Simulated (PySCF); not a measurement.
Compound: C₄H₈NPS.
Cartesian coordinates in Å at the GFN2-xTB level; atoms count from 1:
```
atom  x, y, z in Å
C1    -1.0683    0.6580   -0.8243
N2    -0.5472   -0.2283    0.1890
C3    -1.3582   -1.3969    0.4548
P4     1.0578   -0.1890    0.6736
S5     1.5612   -1.4286    2.0716
C6     2.1663    0.5508   -0.5444
C7     1.7508    1.4423    0.3773
H8    -1.1588    0.1551   -1.7928
H9    -0.4110    1.5185   -0.9333
H10   -2.0582    1.0083   -0.5222
H11   -0.8561   -2.0170    1.1971
H12   -1.5215   -1.9874   -0.4517
H13   -2.3286   -1.0878    0.8506
H14    2.8327    0.5375   -1.3867
H15    1.9345    2.4726    0.6194
```

Computed, not measured: PySCF 2.14.0, density-fitted response routines, TDDFT B3LYP/def2-SVPD, vertical, gas phase, core orbitals frozen in the response.

Kohn–Sham orbitals with the atoms that hold most of them (Löwdin shares over 4%, at most four atoms; ? is withheld):

| orbital | ε (eV) | atoms |
| --- | --- | --- |
| HOMO-3 | -8.75 | C6 29%, C7 29%, S5 16%, P4 11% |
| HOMO-2 | -6.76 | N2 46%, S5 12%, P4 9%, C3 7% |
| HOMO-1 | -6.48 | S5 72%, P4 12% |
| HOMO | -6.26 | ? |
| LUMO | -1.17 | ? |
| LUMO+1 | 0.03 | S5 32%, P4 20%, C6 17%, N2 8% |
| LUMO+2 | 0.29 | C1 20%, S5 11%, H8 11%, C3 11% |

Q: Which atoms hold the HOMO, and with what shares?

A: S5 (bonded to P) 58%; P4 (bonded to 2 C, N and S) 16%; C6 (bonded to C, P and H) 10%; C7 (bonded to C, P and H) 9%. By element: sulfur 58%, carbon 18% or more, phosphorus 16%.

Q: Which atoms hold the LUMO, and with what shares?

A: C6 (bonded to C, P and H) 38%; C7 (bonded to C, P and H) 38%; H14 (bonded to C) 6%; H15 (bonded to C) 6%. By element: carbon 76% or more, hydrogen 12% or more.

Q: The HOMO–LUMO gap is 5.09 eV. Where does the response calculation put the lowest singlet, and from which orbitals?

A: S1 is at 4.07 eV (f = 0.0082), 1.03 eV below the gap, made of HOMO→LUMO (93%). Without the coupling terms of the response equations the lowest excitation would equal the gap.

Q: Give energy, strength and leading configuration of S1, S2, S3, S4, S5 and S6, and follow the Löwdin shares of the leading atoms from the occupied to the empty orbital.

A: 
- S1 (4.07 eV, f 0.0082), HOMO→LUMO (93%): S5 58% → at most 6%, P4 16% → at most 6%, C6 10% → 38%, C7 9% → 38%
- S2 (4.43 eV, f 0.0003), HOMO-1→LUMO (98%): S5 72% → at most 6%, P4 12% → at most 6%, C6 at most 4% → 38%, C7 at most 4% → 38%
- S3 (4.69 eV, f 0.0059), HOMO-2→LUMO (94%): N2 46% → at most 6%, S5 12% → at most 6%, C6 at most 7% → 38%, C7 at most 7% → 38%
- S4 (5.18 eV, f 0.015), HOMO→LUMO+1 (88%): S5 58% → 32%, P4 16% → 20%
- S5 (5.41 eV, f 0.0090), HOMO-1→LUMO+1 (93%): S5 72% → 32%, P4 12% → 20%
- S6 (5.76 eV, f 0.016), HOMO-2→LUMO+1 (90%): N2 46% → 8%, S5 12% → 32%, P4 9% → 20%

The run took about 22 s of CPU time (one thread, shared machine).

One conformer stands for the species.
